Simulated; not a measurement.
Cf4+, configuration [Rn] 5f6 7s2 (not the ground configuration). Method: scalar-relativistic Kohn-Sham, LDA (Slater exchange, VWN5 correlation), spin-unpolarised, spherical densities, point nucleus; computed with a radial shooting solver on a logarithmic mesh with Libxc functionals.

X-ray form factor f0, the Fourier transform of the density (f0(0) = 94):

| sin(theta)/lambda (1/angstrom) | f0 (electrons) |
|---|---|
| 0.05 | 93.005 |
| 0.1 | 90.284 |
| 0.15 | 86.454 |
| 0.2 | 82.140 |
| 0.25 | 77.758 |
| 0.3 | 73.514 |
| 0.4 | 65.747 |
| 0.5 | 59.116 |
| 0.6 | 53.575 |
| 0.8 | 44.891 |
| 1 | 38.305 |
| 1.25 | 31.970 |
| 1.5 | 26.942 |
| 2 | 19.546 |

Time and hardware: the run behind this took 0.21 s (wall time) on one thread (processor not recorded).
